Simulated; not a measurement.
System: CH$_{3}$F$_{3}$Si (charge 0, singlet). 
Structure (B3LYP-D3(BJ)/def2-TZVP minimum search):
```
Si
F 1 1.5847
F 1 1.5847 2 107.11
F 1 1.5847 2 107.11 3 114.64
C 1 1.8327 2 111.74 3 -122.68
H 5 1.0910 1 110.56 2 -60.00
H 5 1.0910 6 108.36 1 -121.31
H 5 1.0910 6 108.36 7 -117.39
```

Property: vertical triplet-singlet gap (E(triplet) - E(singlet); each state is the SCF solution reached for its spin; the molecule has degenerate orbitals, so one determinant may break the symmetry), in eV. Correlated levels leave the core frozen unless marked. Open shells are spin-unrestricted. No spin-orbit coupling. Non-relativistic. CBS marks a two-point X^-3 extrapolation of the correlation energy; Hartree-Fock from the larger set.

CCSD(T)/CBS(aug-cc-pV(T+d)Z,aug-cc-pV(Q+d)Z) gives 9.37 eV.

**Question.** Another calculation gave 8.90 eV. Which level was it?
(A) wB97M-V/def2-TZVPD
(B) B3LYP/def2-TZVPD
(C) PBE/def2-TZVPD
(D) CAM-B3LYP/def2-TZVPD

**Answer.** B, B3LYP/def2-TZVPD. The others give 9.22 (CAM-B3LYP), 9.38 (wB97M-V), 8.43 (PBE) eV.
